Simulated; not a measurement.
Results of a calculation; reference values are marked as such.
Dispersion coefficients C6 (hartree bohr^6) between ground-configuration atoms and ions, from the Casimir-Polder integral (3/pi) of alpha_A(iw) alpha_B(iw). Code: a radial shooting solver on a logarithmic mesh with Libxc functionals. Model: scalar-relativistic Kohn-Sham, LDA (Slater exchange, Perdew-Wang correlation), spin-polarised, spherical densities, finite nucleus; open shells are filled with parallel spins first (spin-orbit coupling, left out, can overturn this in heavy ions); Fermi nuclear charge, rms radius of each element as measured or else 0.836 A^(1/3) + 0.57 fm. Response by self-consistent Sternheimer equations with the Hartree and adiabatic LDA kernel, the relativistic mass of each level held fixed and spin-orbit coupling left out. For heavy and open-shell atoms this level of theory can miss by tens of per cent.

C6       Ga+      Zn       F+       B3+   Pm3+    Ti+
Ga+    83.53
Zn     144.2   257.5
F+     15.16   24.04    3.536
B3+   0.2464  0.3596  0.07292  0.002835
Pm3+   51.31   81.92    11.73    0.2391  38.97
Ti+    141.5   258.0    22.70    0.3308  77.56  262.8

Static polarisabilities (bohr^3): Ga+ ([Ar] 3d10 4s2) 16.70, Zn ([Ar] 3d10 4s2) 36.16, F+ ([He] 2s2 2p4) 1.889, B3+ ([He]) 0.02092, Pm3+ ([Xe] 4f4) 6.665, Ti+ ([Ar] 3d2 4s1) 42.67. The combination rule 2 Ca Cb / ((alpha_b/alpha_a) Ca + (alpha_a/alpha_b) Cb) gives 138.8 for Ti+-Ga+, against 141.5 from the integral.

Run times: 6 timed runs behind this took 0.2 to 2.9 s of wall time each (median 1.5 s), on one thread (processor not recorded).
